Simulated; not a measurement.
Reaction (substitution at a C–O bond): `C[O][SbH][NH2]` + `[SH][In]([Cl])[Cl]` → `C[S][In]([Cl])[Cl]` + `[NH2][SbH][OH]`

Computed with an electronic-structure code on PBE0-D4/def2-TZVP structures; ΔE is electronic, products minus reactants. CCSD(T)/CBS is the MP2 limit (def2-TZVPP, def2-QZVPP) plus CCSD(T) − MP2 in def2-TZVPP, frozen cores. def2 core potentials past Kr. For In, Sb outer-core shells are correlated without core-valence functions, which leaves a few kJ/mol of doubt a bond. Each species was taken in one conformer, which may not be the lowest.

```tsv
species	HF/def2-TZVPP energy (Eh)
`C[O][SbH][NH2]`	-409.99962
`[SH][In]([Cl])[Cl]`	-1506.51663
`C[S][In]([Cl])[Cl]`	-1545.55731
`[NH2][SbH][OH]`	-370.96760
```

Work out ΔE.

ΔE = (-1545.55731) + (-370.96760) − (-409.99962) − (-1506.51663) = -0.00866 Eh = -22.7 kJ/mol. CCSD(T)/CBS gives -36.9 kJ/mol.

Largest T1 diagnostic among the species: 0.014.

In def2-TZVPP, CCSD(T) changes the Hartree–Fock value by −7.4 kJ/mol (the triples alone add −1.2 kJ/mol) and MP2 changes it by −13.1 kJ/mol.

Wall-clock times of runs on species here (5 to 10 atoms): PBE0-D4/def2-TZVPP single point (4 runs), 2.4 to 4.4 s each; CCSD(T)/def2-TZVPP single point (4 runs), 71 s to 3.8 min each. They ran on 2 to 4 threads of Arm Neoverse V1 or Arm Neoverse V2 (where recorded). Some hosts were shared, so the times are rough. The program was a development build.
